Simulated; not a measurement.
Fm IV, 97 electrons, occupied as [Rn] 5f11. Method: scalar-relativistic Kohn-Sham, exchange-only PBE, spin-unpolarised, spherical densities, point nucleus; computed with a radial shooting solver on a logarithmic mesh with Libxc functionals.

Unscreened Slater integrals over Kohn-Sham orbitals (cm^-1).

F0(5f,5f): 188060
F2(5f,5f): 93076
F4(5f,5f): 60737
F6(5f,5f): 44593
F0(5f,6p): 145010
F2(5f,6p): 62523
G2(5f,6p): 39391
G4(5f,6p): 29258
F0(5f,6s): 169660
G3(5f,6s): 51774
F0(5f,5d): 217750
F2(5f,5d): 104610
F4(5f,5d): 67933
G1(5f,5d): 125850
G3(5f,5d): 77973
G5(5f,5d): 55745
F0(6p,6p): 127020
F2(6p,6p): 69492
F0(6p,6s): 139770
G1(6p,6s): 84850
F0(6p,5d): 155620
F2(6p,5d): 50539
G1(6p,5d): 14084
G3(6p,5d): 13564
F0(6s,6s): 159490
F0(6s,5d): 187870
G2(6s,5d): 32306
F0(5d,5d): 265740
F2(5d,5d): 140430
F4(5d,5d): 95877

Derived for the open shells (J is the average intra-shell exchange parameter used in DFT+U). 5f: F4/F2 = 0.653, F6/F2 = 0.479, J = (286 F2 + 195 F4 + 250 F6)/6435 = 7710 cm^-1.

The calculation behind this took 0.18 s on one thread (processor not recorded).
